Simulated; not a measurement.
The numbers below are computed, except where a source is named.
Neutral polonium, configuration [Hg] 6p4 (the NIST ground configuration).

Code: a radial shooting solver on a logarithmic mesh with Libxc functionals. Model: scalar-relativistic Kohn-Sham, SCAN, spin-polarised, spherical densities, finite nucleus; open shells are filled with parallel spins first (spin-orbit coupling, left out, can overturn this in heavy ions); meta-GGA in the generalised Kohn-Sham scheme; Fermi nuclear charge, rms radius 5.5628 fm.

Energy parts (eV):
| part | energy |
|---|---|
| total | -603790.20 |
| kinetic | 686826.41 |
| electron-nucleus | -1510637.68 |
| Hartree | 231024.34 |
| exchange-correlation | -11003.27 |

Orbitals (lengths in bohr, moments of r in powers of bohr; r(90%) holds 90 % of the orbital's charge):
orbital,occ.,eigenvalue (eV),<r^4>,r(90%)
1s up,1,-93319.16,3.138e-07,0.0285
1s down,1,-93319.13,3.138e-07,0.0285
2s up,1,-16874.26,0.00004476,0.102
2s down,1,-16874.24,0.00004476,0.102
2p up,3,-14393.97,0.00003779,0.0974
2p down,3,-14393.95,0.00003779,0.0974
3s up,1,-4109.358,0.001595,0.247
3s down,1,-4109.337,0.001595,0.247
3p up,3,-3399.562,0.001804,0.256
3p down,3,-3399.538,0.001804,0.256
3d up,5,-2695.017,0.001391,0.240
3d down,5,-2694.989,0.001391,0.240
4s up,1,-962.7413,0.03420,0.529
4s down,1,-962.7134,0.03420,0.529
4p up,3,-729.2104,0.04613,0.571
4p down,3,-729.1850,0.04613,0.571
4d up,5,-464.3573,0.06126,0.615
4d down,5,-464.3211,0.06125,0.615
4f up,7,-174.7872,0.09171,0.677
4f down,7,-174.7315,0.09169,0.677
5s up,1,-174.7173,0.7732,1.15
5s down,1,-174.6976,0.7749,1.15
5p up,3,-108.3866,1.344,1.32
5p down,3,-108.4108,1.341,1.32
5d up,5,-33.8536,4.315,1.76
5d down,5,-33.7004,4.151,1.75
6s up,1,-17.9712,37.39,3.05
6s down,1,-16.6753,34.83,2.98
6p up,3,-6.4811,127.0,4.14
6p down,1,-5.0052,148.2,4.28

The highest occupied level is 6p down at -5.005 eV. The spin density at the nucleus is -15.10 e/bohr^3 (1s -0.40, 2s 0.15, 3s 0.80, 4s 1.26, 5s 4.92, 6s -21.83). The electron density at the nucleus is 3.486e+06 e/bohr^3 (large components only). The density falls to 0.001 e/bohr^3 at r = 4.70 bohr. Spin moment in Bohr magnetons: 2.

Time and hardware: the run behind this took 0.52 s (wall time) on one thread (processor not recorded).
